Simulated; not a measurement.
C₂H₄BrNSi, SMILES `C[Si]1(Br)C=N1`, 9 atoms. Total charge 0; spin multiplicity 1. Correlated methods include outer-core shells of Br, which these sets cover unevenly. Scalar relativity is left out up to krypton. All runs use 4 threads of an Arm Neoverse V1 on a shared host. Correlated methods freeze the cores.

Q: Give the basis size and wall time and peak host memory of each of these runs. RKS PBE0-D4/def2-TZVP relaxation (10 steps); RKS r2SCANh-D4/def2-TZVPP energy; RKS PBE0-D4/def2-QZVPP energy; RHF-MP2/def2-QZVPP energy; RKS CAM-B3LYP-D4/def2-TZVPP energy; RKS PBE0-D4/def2-TZVP frequencies; RKS B97M-V/def2-TZVPP energy; RKS PBE0-D4/def2-SVP energy; direct RPA on PBE orbitals/def2-TZVPP energy; RKS revPBE-D4/def2-TZVPP energy; RHF-CCSD(T)/def2-SVP energy; RHF-CCSD(T)/def2-TZVPP energy. (Best estimate.)

A: the program gave: Other jobs shared the machine, so times are rough.

```
                                level                    job  functions  wall time  peak host memory (GiB)
                 RKS PBE0-D4/def2-SVP                 energy        112      1.4 s                    0.46
             RKS revPBE-D4/def2-TZVPP                 energy        239        3 s                    0.32
          RKS CAM-B3LYP-D4/def2-TZVPP                 energy        239      5.5 s                    0.77
direct RPA on PBE orbitals/def2-TZVPP                 energy        239      5.5 s                    0.55
            RKS r2SCANh-D4/def2-TZVPP                 energy        239        6 s                     0.7
                 RHF-CCSD(T)/def2-SVP                 energy        112      8.5 s                    0.54
               RKS PBE0-D4/def2-QZVPP                 energy        450       10 s                     1.8
                RKS B97M-V/def2-TZVPP                 energy        239       12 s                    0.41
                   RHF-MP2/def2-QZVPP                 energy        450       29 s                     2.6
                RKS PBE0-D4/def2-TZVP  relaxation (10 steps)        202       48 s                     0.6
                RKS PBE0-D4/def2-TZVP            frequencies        202    2.6 min                    0.61
               RHF-CCSD(T)/def2-TZVPP                 energy        239    3.3 min                     4.6
```
